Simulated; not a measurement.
## Two structures, one formula

The two ends of one reaction step of CH6AlClO, closed shell (PBE0-D4/def2-TZVP).

A:

Al1  (-0.268, 0.446, 0.345)
H2  (0.641, 1.210, 1.414)
C3  (0.200, 0.289, -1.536)
O4  (-1.880, 0.081, 0.770)
H5  (1.701, -1.149, 1.936)
Cl6  (0.952, -1.879, 1.192)
H7  (1.275, 0.145, -1.682)
H8  (-0.081, 1.195, -2.083)
H9  (-0.322, -0.547, -2.010)
H10  (-2.218, 0.211, 1.655)
(Å)

B:

Al1  (-0.383, -0.507, 0.201)
H2  (0.926, 1.088, 1.537)
C3  (0.259, 0.165, -1.490)
O4  (-1.689, 0.235, 0.981)
H5  (1.452, 0.552, 1.497)
Cl6  (0.362, -2.308, 1.011)
H7  (1.344, 0.064, -1.575)
H8  (-0.004, 1.217, -1.623)
H9  (-0.183, -0.394, -2.320)
H10  (-2.083, -0.111, 1.780)
(Å)

Program: an electronic-structure code. Basis: def2-TZVPP. Cores are frozen in the correlated methods. B3LYP uses VWN-RPA correlation.

Question: Which structure is lower at CCSD(T), and by how much? (To be estimated.)

Answer: By the calculation: B, by 137.2 kJ/mol (electronic energy, against the other). By their contacts, A is a complex of CH₅AlO ([CH3][AlH][OH]) + HCl and B is a complex of CH₄AlClO ([CH3][Al]([OH])[Cl]) + H₂.

All methods give the same order:

```tsv
method	E(B) − E(A) (kJ/mol)
SPW92	-128.7
PBE-D4	-136.1
BLYP-D4	-138.6
r2SCAN-D4	-145.3
B97M-V	-131.0
PBE0-D4	-138.1
B3LYP-D4	-139.8
r2SCAN0-D4	-145.1
BHLYP-D4	-141.8
CAM-B3LYP-D4	-137.4
wB97X-V	-138.0
wB97M-V	-138.9
B2PLYP	-141.4
PBE-QIDH	-141.8
RPA on PBE	-128.8
HF	-142.4
MP2	-145.2
CCSD	-136.6
CCSD(T)	-137.2
```

T1 diagnostic: at most 0.010.

Labels in which every atom is bracketed show which atoms are joined, not bond orders.

For scale, one of the runs: CCSD(T)/def2-TZVPP, 230 basis functions, launched by `dft run in.yaml --threads 4 --pin off --events-out ev --progress --plain --max-ram 9574MiB`. Time: 97 s of wall clock on 4 CPU threads of an Intel Xeon; the host was shared. Peak host memory: 3.8 GiB.
